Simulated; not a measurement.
Values are calculated unless marked as measured or tabulated.
Neutral livermorium, 116 electrons, occupied as [Rn] 5f14 6d10 7s2 7p4 (a chosen configuration; the ground configuration is not known). Level of theory: scalar-relativistic Kohn-Sham, PBEsol, spin-unpolarised, spherical densities, point nucleus (a radial shooting solver on a logarithmic mesh with Libxc functionals).

Radial electron density D(r) = 4 pi r^2 rho(r):

```
   r/bohr * D(r) (the largest magnitude, 246, reaches the edge; | marks zero)
0.0004332 |         *
0.0005084 |          *
0.0005966 |            *
0.0007001 |              *
0.0008216 |                *
0.0009642 |                   *
 0.001131 |                     *
 0.001328 |                        *
 0.001546 |                           *
 0.001814 |                              *
 0.002129 |                                 *
 0.002498 |                                    *
 0.002932 |                                      *
  0.00344 |                                        *
 0.004037 |                                         *
 0.004738 |                                         *
  0.00556 |                                         *
 0.006524 |                                       *
 0.007656 |                                     *
 0.008985 |                                   *
  0.01054 |                                 *
  0.01237 |                                 *
  0.01452 |                                    *
  0.01704 |                                        *
  0.01984 |                                             *
  0.02328 |                                                   *
  0.02732 |                                                      *
  0.03206 |                                                     *
  0.03762 |                                                 *
  0.04415 |                                             *
  0.05181 |                                          *
   0.0608 |                                             *
  0.07135 |                                                  *
  0.08372 |                                                      *
  0.09825 |                                                    *
   0.1153 |                                            *
   0.1353 |                                      *
   0.1588 |                                      *
   0.1863 |                                          *
   0.2187 |                                         *
   0.2546 |                                  *
   0.2987 |                       *
   0.3506 |                  *
   0.4114 |                 *
   0.4828 |                  *
   0.5665 |               *
   0.6648 |           *
   0.7802 |        *
   0.9156 |      *
    1.074 |    *
    1.261 |   *
     1.48 |  *
    1.736 | *
    2.038 |*
    2.391 |*
    2.806 |*
    3.267 *
    3.834 *
    4.499 *
    5.279 *
    6.195 *
     7.27 *
    8.532 *
    10.01 *
```

D(r) has 5 maxima, at r = 0.00448, 0.0289, 0.0858, 0.200, 0.460 bohr, and minima at 0.0112, 0.0518, 0.145, 0.380 bohr, inside which lie 1.76, 10.38, 30.13, 62.94 electrons.

The run behind this took 0.22 s (wall time) on one thread of Arm Neoverse V2. The host was shared, so the time is rough.
